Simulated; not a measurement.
Values are calculated unless marked as measured or tabulated.
Question: Species: the uranium ion U14+. Configuration: [Xe] 4f14 5d10. Level of theory: scalar-relativistic Kohn-Sham, exchange-only LDA, spin-polarised, spherical densities, point nucleus (a radial shooting solver on a logarithmic mesh with Libxc functionals). Some entries of the table are withheld. Estimate them.

| orbital | occ. | eigenvalue (eV) | r(max) (bohr) | <1/r> (bohr^-1) |
|---|---|---|---|---|
| 1s | 2 | -116253.1 | 0.008119 | 123.0 |
| 2s | 2 | -21922.39 | 0.04829 | (1) |
| 2p | 6 | -18246.07 | 0.04128 | 24.15 |
| 3s | 2 | -5704.518 | 0.1367 | 10.67 |
| 3p | 6 | -4684.637 | (2) | 9.316 |
| 3d | 10 | -3801.751 | 0.1140 | 8.646 |
| 4s | 2 | -1620.188 | 0.3043 | 4.659 |
| 4p | 6 | -1286.860 | 0.3254 | 4.095 |
| 4d | 10 | -952.4117 | 0.3284 | 3.701 |
| 4f | 14 | -597.9516 | 0.2847 | 3.362 |
| 5s | 2 | -530.1063 | 0.6300 | 2.123 |
| 5p | 6 | -424.8344 | 0.6985 | 1.844 |
| 5d | 10 | -312.8319 | 0.7826 | 1.569 |

Answer: 
(1) 2s <1/r> (bohr^-1): 28.96
(2) 3p r(max) (bohr): 0.1395

Timing: the calculation behind this took 0.45 s of wall time on one thread (processor not recorded).
